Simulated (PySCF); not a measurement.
# Inner-shell spinors of the heavy atoms in `C[Te]C`, C₂H₆Te

Geometry (Å), atoms numbered from 1 in this order:
```xyz
9

Te    0.0080   -0.0222   -1.4675
C     1.5849   -0.0348   -0.0027
H     1.5064   -0.9321    0.6242
H     1.5293    0.8717    0.6134
H     2.5408   -0.0508   -0.5432
C    -1.5556    0.0197    0.0102
H    -1.4750    0.9329    0.6133
H    -1.4900   -0.8710    0.6481
H    -2.5161    0.0172   -0.5215
```

Method: core levels at PBE0/pcSseg-1 (x2c-TZVPall-2c with s functions decontracted on Te), no solvent, finite nuclei, structure from PBE0-D3(BJ)/def2-SVP; PySCF integrals, density fitting.

Spinor energies are not binding energies: they lack relaxation and carry the functional's self-interaction error, while the splittings of deep shells compare well with spectra.

**Question.** List the spinor energies −ε of Te1 between 25 eV and 9 keV with their spin–orbit splittings (two-component X2C with spin–orbit coupling (screened-nuclear two-electron part)).

**Answer.** 
| shell | −ε (eV) | splitting (eV) |
| --- | --- | --- |
| 2s | 4879.5 |  |
| 2p1/2 | 4568.2 | 273.93 |
| 2p3/2 | 4294.3 |  |
| 3s | 981.0 |  |
| 3p1/2 | 852.9 | 51.58 |
| 3p3/2 | 801.3 |  |
| 3d3/2 | 575.8 | 10.60 |
| 3d5/2 | 565.2 |  |
| 4s | 170.61 |  |
| 4p1/2 | 126.05 | 9.84 |
| 4p3/2 | 116.21 |  |
| 4d3/2 | 44.59 | 1.50 |
| 4d5/2 | 43.10 |  |

The PySCF run behind this (9 atoms in its input) took 65 s of wall time on one thread of Arm Neoverse V2, with a peak memory of 1 GiB. The host was shared with other jobs, which can slow a run.
